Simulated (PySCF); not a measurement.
hexa-1,5-dien-3-yne (C6H6), SMILES C=CC#CC=C.

Geometry optimised at PBE0-D3(BJ)/def2-SVP.

Two levels are set side by side: TDA-PBE/def2-SVPD (PySCF) and TDA-ωB97X/def2-SVPD (PySCF). Vertical, same geometry. The lowest singlet is HOMO−1→LUMO 100 % with PBE and HOMO−1→LUMO 96 % with the other functional; states are paired by order. Differences are taken from unrounded values.

```tsv
quantity	TDA-ωB97X
lowest singlet excitation (eV)	4.92
lowest triplet excitation (TDA) (eV)	2.88
first bright state (f over 0.05) (eV)	5.05
its oscillator strength	0.61
```

Task: What does TDA-PBE give, and how far is it from TDA-ωB97X? (Estimate from the structure and the level; the computed values follow.)

Result: 
```tsv
quantity	TDA-PBE	TDA-PBE minus TDA-ωB97X
lowest singlet excitation (eV)	4.15	-0.77
lowest triplet excitation (TDA) (eV)	2.61	-0.27
first bright state (f over 0.05) (eV)	4.70	-0.34
its oscillator strength	0.72	0.11
```

A lower first singlet is the usual sign of a functional without exact exchange. Differences between two approximate levels are no errors against the true value.

Rough cost on one machine, each run with all the roots and properties that it gave: TDA-ωB97X against TDA-PBE about 4 times.
